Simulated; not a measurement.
Isolated molecules relaxed with PBE0-D4/def2-TZVP; ΔE leaves out vibrations. CCSD(T)/CBS is the MP2 limit (def2-TZVPP, def2-QZVPP) plus CCSD(T) − MP2 in def2-TZVPP, frozen cores. Functionals use def2-TZVPP. B3LYP here is the variant with VWN-RPA as its local correlation; programs differ in this. For Ge outer-core shells are correlated without core-valence functions, which leaves a few kJ/mol of doubt a bond. Scalar relativity is left out up to krypton. One conformer a species, not always the lowest.

Consider the ligand exchange at a B–C bond: `B[CH](Cl)[Zn][F]` + `C[NH][GeH3]` → `B[N](C)[GeH3]` + `[F][Zn][CH2]Cl`.

`B[CH](Cl)[Zn][F]`:

Z-matrix (Å, degrees):
```
B
Zn 1 2.375
C 1 1.490 2 57.5
H 1 1.202 2 98.1 3 -116.3
H 1 1.196 2 106.8 3 117.6
F 2 1.747 1 150.5 3 -178.0
Cl 3 1.768 1 123.6 2 103.7
H 3 1.089 1 122.6 2 -101.7
```

`C[NH][GeH3]`:

Z-matrix (Å, degrees):
```
C
N 1 1.450
H 1 1.100 2 114.8
H 1 1.094 2 110.2 3 121.9
H 1 1.094 2 109.5 3 -120.8
Ge 2 1.838 1 118.0 3 67.0
H 2 1.010 1 111.6 3 -66.0
H 6 1.549 2 113.3 1 -56.3
H 6 1.536 2 107.2 1 -177.3
H 6 1.537 2 107.0 1 63.0
```

`B[N](C)[GeH3]`:

Z-matrix (Å, degrees):
```
C
N 1 1.453
H 1 1.091 2 109.7
H 1 1.095 2 111.4 3 -119.9
H 1 1.095 2 111.4 3 119.9
Ge 2 1.861 1 115.4 3 179.9
B 2 1.389 1 122.7 3 -0.1
H 6 1.540 2 108.0 1 -58.7
H 6 1.540 2 108.0 1 58.9
H 6 1.529 2 108.2 1 -179.9
H 7 1.199 2 119.5 1 -180.0
H 7 1.201 2 119.2 1 0.0
```

`[F][Zn][CH2]Cl`:

```xyz
6

F    -0.542    1.275   -2.635
Zn   -0.282    0.468   -1.106
C     0.024   -0.402    0.585
Cl    1.286    0.501    1.481
H     0.381   -1.424    0.466
H    -0.867   -0.418    1.210
```

| species | B3LYP energy (Eh) |
| --- | --- |
| `B[CH](Cl)[Zn][F]` | -2404.37118 |
| `C[NH][GeH3]` | -2174.15405 |
| `B[N](C)[GeH3]` | -2199.65048 |
| `[F][Zn][CH2]Cl` | -2378.91839 |

Question: Work out ΔE.

Answer: ΔE = (-2199.65048) + (-2378.91839) − (-2404.37118) − (-2174.15405) = -0.04364 Eh = -1.19 eV. CCSD(T)/CBS gives -1.16 eV.

Largest T1 diagnostic among the species: 0.015.

In def2-TZVPP, CCSD(T) changes the Hartree–Fock value by +0.08 eV (the triples alone add +0.02 eV) and MP2 by +0.07 eV.

Wall-clock times of runs on species here (6 to 12 atoms): PBE0-D4/def2-TZVPP single point (4 runs), 2.2 to 4.4 s each on 2 to 4 threads; MP2/def2-QZVPP single point (2 runs), 4 to 35 s each on 2 threads, plus one NVIDIA H100 GPU for one of the runs; PBE0-D4/def2-TZVP vibrational analysis (3 runs), 62 s to 2.8 min each on 2 to 4 threads, plus one NVIDIA H100 GPU for one of the runs; CCSD(T)/def2-TZVPP single point (2 runs), 3.3 s to 2.7 min each on 2 threads, plus one NVIDIA H100 GPU for one of the runs. They ran on various AMD EPYC and Arm Neoverse processors (where recorded). Some hosts and some GPUs were shared, so the times are rough. The program was a development build.
